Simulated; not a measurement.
Program: an electronic-structure code. Geometries: PBE0-D4/def2-TZVP. ΔE: electronic, gas phase. CCSD(T)/CBS is the MP2 limit (def2-TZVPP, def2-QZVPP) plus CCSD(T) − MP2 in def2-TZVPP, frozen cores. This one scheme is used for every species. DFT in def2-TZVPP. B3LYP here is the variant with VWN-RPA as its local correlation; programs differ in this. For Ga, Ge outer-core shells are correlated without core-valence functions, which leaves a few kJ/mol of doubt a bond. Scalar relativity is left out up to krypton. Each species was taken in one conformer, which may not be the lowest.

Consider the cleavage of the Ga–Ge bond: `[NH2][Ga]([F])[GeH3]` + CH₃OH → `C[O][Ga]([NH2])[F]` + GeH₄.

`[NH2][Ga]([F])[GeH3]`:

Cartesian coordinates in Å:
```
N 1.005 1.604 0.918
Ga 0.172 0.010 0.769
F 0.093 -0.818 2.326
Ge -0.789 -1.067 -1.170
H 1.159 2.241 0.155
H 1.366 1.949 1.791
H -0.094 -2.412 -1.427
H -2.286 -1.325 -0.945
H -0.626 -0.184 -2.418
```

CH₃OH:

Cartesian coordinates in Å:
```
C 0.021 -0.139 -0.327
O 0.339 0.022 1.036
H 0.661 -0.932 -0.714
H 0.215 0.770 -0.912
H -1.023 -0.439 -0.481
H -0.213 0.718 1.398
```

`C[O][Ga]([NH2])[F]`:

Z-matrix (Å, degrees):
```
C
O 1 1.411
H 1 1.095 2 109.5
H 1 1.095 2 109.5 3 -118.4
H 1 1.095 2 113.1 3 120.8
Ga 2 1.764 1 122.8 3 -120.0
F 6 1.755 2 116.4 1 -0.5
N 6 1.797 2 124.2 1 175.8
H 8 1.006 6 120.0 2 166.0
H 8 1.006 6 120.6 2 18.1
```

GeH₄:

```xyz
5

Ge    0.000    0.000    0.000
H    -0.987   -0.919   -0.732
H     0.065   -0.396    1.481
H    -0.471    1.455   -0.120
H     1.393   -0.141   -0.628
```

CCSD(T)/CBS gives 0.00 eV.

Problem. Another level gave +0.11 eV. Which?
A. SCS-MP2/def2-TZVPP
B. CCSD(T)/def2-TZVPP
C. PBE-D4/def2-TZVPP
D. B3LYP/def2-TZVPP

Solution. C. PBE-D4 0.11, CCSD(T)/def2-TZVPP -0.08, B3LYP 0.02, SCS-MP2/def2-TZVPP -0.14 eV.

Largest T1 diagnostic among the species: 0.013.

In def2-TZVPP, CCSD(T) changes the Hartree–Fock value by +0.09 eV (the triples alone add +0.00 eV) and MP2 changes it by +0.06 eV.

CCSD(T)/CBS has its own doubt, a few kJ/mol and more with outer-core shells, so smaller differences from it don't rank the levels.

Wall times of runs on species here (5 to 10 atoms): PBE-D4/def2-TZVPP single point (4 runs), 0.8 to 3.5 s each on 2 to 4 threads; CCSD(T)/def2-TZVPP single point (4 runs), 2.8 s to 2.6 min each on 2 to 4 threads, plus one NVIDIA H100 GPU for one of the runs; PBE0-D4/def2-TZVP relaxation (4 runs), 2.5 to 41 s each on 2 to 4 threads, plus one NVIDIA H100 GPU for one of the runs; CCSD(T)/def2-QZVPP single point (2 runs), 33 to 87 s each on 2 threads. They ran on AMD EPYC 7R13 or Arm Neoverse V2 (where recorded). Some hosts and some GPUs were shared, and the program was a development build.
